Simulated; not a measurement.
Gas-phase electronic energies from the program, PBE0-D4/def2-TZVP geometries. CBS: MP2 limit from def2 TZ/QZ plus the TZ coupled-cluster correction, frozen cores. DFT in def2-TZVPP. HSE06 is defined as in plane-wave codes. Each species was taken in one conformer, which may not be the lowest.

Consider the formal exchange of groups at a C–Si bond: `BB[SiH2]C` + `C=C(C)[SiH3]` → `C=C([SiH3])CC` + `BB[SiH3]`.

`BB[SiH2]C`:

Z-matrix (Å, degrees):
```
Si
B 1 2.029
C 1 1.879 2 111.8
H 1 1.495 2 105.0 3 -119.8
H 1 1.491 2 113.2 3 124.1
B 2 1.605 1 115.0 3 -130.7
H 2 1.197 1 115.2 3 49.4
H 3 1.092 1 110.6 2 -57.1
H 3 1.092 1 110.9 2 62.9
H 3 1.092 1 110.5 2 -177.4
H 6 1.201 2 122.8 1 -84.9
H 6 1.202 2 120.8 1 88.0
```

`C=C(C)[SiH3]`:

```xyz
12

C     0.523   -0.492    1.433
C    -0.001   -0.025    0.300
C    -1.223    0.843    0.289
Si    0.802   -0.456   -1.332
H     1.407   -1.121    1.444
H     0.082   -0.261    2.401
H    -1.016    1.808   -0.184
H    -1.593    1.029    1.300
H    -2.029    0.380   -0.291
H    -0.168   -1.156   -2.219
H     1.980   -1.330   -1.100
H     1.235    0.780   -2.041
```

`C=C([SiH3])CC`:

Z-matrix (Å, degrees):
```
Si
C 1 1.871
H 1 1.489 2 112.1
H 1 1.490 2 110.1 3 119.2
H 1 1.486 2 109.2 3 -120.5
C 2 1.504 1 119.7 3 -67.1
C 2 1.333 1 118.8 3 113.4
C 6 1.524 2 113.3 1 62.2
H 6 1.097 2 109.0 1 -59.1
H 6 1.095 2 109.1 1 -175.1
H 7 1.089 2 121.4 1 179.5
H 7 1.085 2 122.3 1 -0.3
H 8 1.092 6 110.9 2 59.0
H 8 1.092 6 110.8 2 179.2
H 8 1.093 6 111.6 2 -60.9
```

`BB[SiH3]`:

Z-matrix (Å, degrees):
```
Si
B 1 2.026
H 1 1.490 2 108.6
H 1 1.490 2 108.5 3 117.8
H 1 1.487 2 114.8 3 -121.1
B 2 1.608 1 116.2 3 121.3
H 2 1.197 1 115.0 3 -58.7
H 6 1.201 2 121.8 1 86.8
H 6 1.201 2 121.8 1 -86.9
```

| level | ΔE (kcal/mol) | difference from CCSD(T)/CBS |
| --- | --- | --- |
| LDA (SPW92) | 9.2 | -0.1 |
| PBE-D4 | 9.9 | 0.6 |
| revPBE-D4 | 9.4 | 0.1 |
| BLYP-D4 | 9.5 | 0.2 |
| r2SCAN-D4 | 10.5 | 1.2 |
| B97M-V | 10.1 | 0.8 |
| PBE0-D4 | 9.7 | 0.4 |
| r2SCANh-D4 | 10.3 | 1.0 |
| r2SCAN0-D4 | 10.1 | 0.8 |
| HSE06-D4 | 9.8 | 0.5 |
| BHLYP-D4 | 9.3 | 0.0 |
| ωB97X-V | 9.1 | -0.2 |
| ωB97M-V | 9.8 | 0.5 |
| B2PLYP | 9.9 | 0.6 |
| PBE-QIDH | 9.6 | 0.3 |
| PBE | 10.4 | 1.1 |
| revPBE | 10.9 | 1.6 |
| BLYP | 10.5 | 1.2 |
| r2SCAN | 10.6 | 1.3 |
| PBE0 | 10.1 | 0.8 |
| r2SCANh | 10.5 | 1.2 |
| r2SCAN0 | 10.3 | 1.0 |
| HSE06 | 10.2 | 0.9 |
| BHLYP | 9.7 | 0.4 |
| CAM-B3LYP | 9.7 | 0.4 |
| LC-ωPBE | 10.1 | 0.8 |
| RPA@PBE/def2-TZVPP | 7.9 | -1.4 |
| HF/def2-SVP | 7.5 | -1.8 |
| MP2/def2-SVP | 6.6 | -2.7 |
| CCSD/def2-SVP | 6.1 | -3.2 |
| MP2/def2-TZVPP | 9.3 | 0.0 |
| SCS-MP2/def2-TZVPP | 8.8 | -0.5 |
| CCSD/def2-TZVPP | 8.9 | -0.4 |
| CCSD(T)/def2-TZVPP | 8.9 | -0.4 |
| HF/def2-QZVPP | 8.9 | -0.4 |
| MP2/def2-QZVPP | 9.6 | 0.3 |
| SCS-MP2/def2-QZVPP | 9.1 | -0.2 |
| HF/CBS(def2) | 8.9 | -0.4 |
| MP2/CBS(def2) | 9.7 | 0.4 |
| CCSD/CBS(def2) | 9.3 | 0.0 |
| CCSD(T)/CBS | 9.3 | 0 |

Largest T1 diagnostic among the species: 0.015.

From BLYP to BHLYP (50 % exact exchange), in def2-TZVPP and without D4, ΔE moves by −0.8 kcal/mol. At CCSD(T), def2-SVP lies −3.3 kcal/mol from the extrapolated value and def2-TZVPP −0.4 kcal/mol.

CCSD(T)/CBS has its own doubt, a few kJ/mol and more with outer-core shells, so smaller differences from it don't rank the levels.

Wall-clock times of runs on species here (9 to 15 atoms): revPBE-D4/def2-TZVPP single point (4 runs), 1.1 to 3.2 s each; LC-wPBE/def2-TZVPP single point (4 runs), 1.5 to 4.1 s each; r2SCAN-D4/def2-TZVPP single point (4 runs), 2 to 7 s each; B97M-V/def2-TZVPP single point (4 runs), 4.1 to 15 s each; MP2/def2-QZVPP single point (4 runs), 9.5 to 37 s each; CCSD(T)/def2-TZVPP single point (4 runs), 16 s to 10 min each. They ran on 2 to 4 threads of various Arm Neoverse and Intel Xeon processors. The hosts were shared, and the program was a development build.
